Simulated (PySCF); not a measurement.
C₂H₆BF₃OSi.
Geometry (PBE0-D3(BJ)/def2-SVP, Å), atoms numbered from 1 in this order:
```
atom  x, y, z in Å
F1     2.675    0.908    1.421
C2     2.301   -0.370    1.472
F3     3.371   -1.101    1.722
F4     1.456   -0.502    2.495
O5     1.754   -0.776    0.313
B6     0.597   -0.264   -0.245
C7    -0.303    0.809    0.412
Si8   -1.822    0.014    1.225
H9     0.323   -0.779   -1.302
H10   -0.723    1.462   -0.372
H11    0.192    1.431    1.172
H12   -2.608   -0.748    0.207
H13   -2.688    1.088    1.797
H14   -1.417   -0.919    2.316
```

Computed with PBE0-D3(BJ)/def2-SVP geometry optimisation, gas phase (PySCF 2.14.0).

Take the most abundant isotopes and a rigid rotor. The values belong to one conformer with, in the numbering `[F:1][C:2]([F:3])([F:4])[O:5][BH:6][CH2:7][SiH3:8]`, C2–O5–B6–C7 -4°, O5–B6–C7–Si8 -100°.

(1) Give the principal moments of inertia and the rotational constants in cm⁻¹.

(2) What kind of rotor is it?

(3) Is it planar, by Δ = Ic − Ia − Ib?

(4) Give the other two planar moments, Paa and Pbb, and the rms extents of the mass along the axes.

(5) Where do the levels up to J = 2 lie, in MHz?

(6) Which types of transition are allowed, and where do some lines up to J = 4 fall?

(7) Estimate the classical rotational partition function at 10 K, 25 K and 200 K.

## Answers

(1) Ia = 145.66, Ib = 549.68, Ic = 577.05 u·Å²; 505379 MHz·u·Å²/I gives 3470, 919.4 and 875.8 MHz, that is A = 0.11573, B = 0.03067, C = 0.02921 cm⁻¹.

(2) A near-prolate asymmetric top: κ = (2 × 919.4 − 3470 − 875.8)/(3470 − 875.8) = -0.97.

(3) Not planar: Δ = Ic − Ia − Ib = -118.28 u·Å². For a rigid frame Δ = −2 Σ m c², so Σ m c² = 59.14 u·Å² lies off the ab plane: 7.57 from hydrogen and 51.57 from heavier atoms. The atom farthest from that plane is 1.45 Å away.

(4) Paa = Σ m a² = (Ib + Ic − Ia)/2 = 490.54 and Pbb = Σ m b² = (Ia + Ic − Ib)/2 = 86.52 u·Å². With the mass M = 142.02 u, the rms extents √(P/M) along a, b and c are 1.86, 0.78, 0.65 Å.

(5) Above 0(0,0):
J = 1: 1(0,1) 1795, 1(1,1) 4345, 1(1,0) 4389
J = 2: 2(0,2) 5385, 2(1,2) 7892, 2(1,1) 8023, 2(2,1) 15674, 2(2,0) 15674

(6) The dipole components are |μa| = 1.27 D, |μb| = 0.47 D, |μc| = 0.75 D. The squared components, which scale the intensities, stand as 1.00 : 0.13 : 0.35 (a : b : c). Some lines, for components of 0.1 D or more:

```json
{"type": "c", "branch": "Q", "J(Ka,Kc)": "4(1,4) ← 4(0,4)", "MHz": "2361", "lower level (cm⁻¹)": "0.599"}
{"type": "c", "branch": "Q", "J(Ka,Kc)": "3(1,3) ← 3(0,3)", "MHz": "2444", "lower level (cm⁻¹)": "0.359"}
{"type": "c", "branch": "Q", "J(Ka,Kc)": "1(1,1) ← 1(0,1)", "MHz": "2550", "lower level (cm⁻¹)": "0.060"}
{"type": "b", "branch": "R", "J(Ka,Kc)": "3(0,3) ← 2(1,2)", "MHz": "2876", "lower level (cm⁻¹)": "0.263"}
{"type": "a", "branch": "R", "J(Ka,Kc)": "2(0,2) ← 1(0,1)", "MHz": "3590", "lower level (cm⁻¹)": "0.060"}
{"type": "c", "branch": "R", "J(Ka,Kc)": "1(1,0) ← 0(0,0)", "MHz": "4389", "lower level (cm⁻¹)": "0.000"}
{"type": "a", "branch": "R", "J(Ka,Kc)": "3(2,2) ← 2(2,1)", "MHz": "5386", "lower level (cm⁻¹)": "0.523"}
{"type": "a", "branch": "R", "J(Ka,Kc)": "4(1,4) ← 3(1,3)", "MHz": "7092", "lower level (cm⁻¹)": "0.441"}
{"type": "a", "branch": "R", "J(Ka,Kc)": "4(0,4) ← 3(0,3)", "MHz": "7175", "lower level (cm⁻¹)": "0.359"}
{"type": "a", "branch": "R", "J(Ka,Kc)": "4(2,3) ← 3(2,2)", "MHz": "7180", "lower level (cm⁻¹)": "0.702"}
{"type": "a", "branch": "R", "J(Ka,Kc)": "4(3,2) ← 3(3,1)", "MHz": "7182", "lower level (cm⁻¹)": "1.131"}
{"type": "a", "branch": "R", "J(Ka,Kc)": "4(1,3) ← 3(1,2)", "MHz": "7267", "lower level (cm⁻¹)": "0.449"}
{"type": "b", "branch": "Q", "J(Ka,Kc)": "3(2,1) ← 3(1,2)", "MHz": "7588", "lower level (cm⁻¹)": "0.449"}
{"type": "c", "branch": "Q", "J(Ka,Kc)": "2(2,1) ← 2(1,1)", "MHz": "7651", "lower level (cm⁻¹)": "0.268"}
{"type": "b", "branch": "Q", "J(Ka,Kc)": "2(2,1) ← 2(1,2)", "MHz": "7782", "lower level (cm⁻¹)": "0.263"}
{"type": "b", "branch": "Q", "J(Ka,Kc)": "3(2,2) ← 3(1,3)", "MHz": "7847", "lower level (cm⁻¹)": "0.441"}
{"type": "c", "branch": "R", "J(Ka,Kc)": "2(2,1) ← 1(1,1)", "MHz": "11328", "lower level (cm⁻¹)": "0.145"}
{"type": "c", "branch": "Q", "J(Ka,Kc)": "3(3,1) ← 3(2,1)", "MHz": "12858", "lower level (cm⁻¹)": "0.703"}
{"type": "b", "branch": "Q", "J(Ka,Kc)": "4(3,2) ← 4(2,3)", "MHz": "12862", "lower level (cm⁻¹)": "0.942"}
{"type": "b", "branch": "R", "J(Ka,Kc)": "3(2,2) ← 2(1,1)", "MHz": "13036", "lower level (cm⁻¹)": "0.268"}
{"type": "c", "branch": "R", "J(Ka,Kc)": "4(2,2) ← 3(1,2)", "MHz": "14774", "lower level (cm⁻¹)": "0.449"}
{"type": "c", "branch": "R", "J(Ka,Kc)": "4(2,3) ← 3(1,3)", "MHz": "15028", "lower level (cm⁻¹)": "0.441"}
{"type": "c", "branch": "Q", "J(Ka,Kc)": "4(4,1) ← 4(3,1)", "MHz": "18003", "lower level (cm⁻¹)": "1.371"}
{"type": "b", "branch": "Q", "J(Ka,Kc)": "4(4,0) ← 4(3,1)", "MHz": "18003", "lower level (cm⁻¹)": "1.371"}
{"type": "b", "branch": "R", "J(Ka,Kc)": "4(4,1) ← 3(3,0)", "MHz": "25185", "lower level (cm⁻¹)": "1.131"}
```

(7) Point group C1, symmetry number σ = 1; q = (√π/σ)·√((kT/h)³/(ABC)), k/h = 20836.6 MHz/K: 3190 at 10 K, 12600 at 25 K, 285000 at 200 K.

PBE0-D3(BJ)/def2-SVP frequencies: not computed here. These are rigid-rotor constants of the computed structure; measured ground-state constants (B0) also hold zero-point vibration. A rigid rotor knows nothing of internal rotation, which can split or shift real lines. Quadrupole hyperfine structure (11B) is left out.

The PBE0-D3(BJ)/def2-SVP geometry optimisation behind this (14 atoms in its input) took 73 s (wall time) on one thread of Arm Neoverse V2, with a peak memory of 0.59 GiB. The host was shared, so the time is rough.
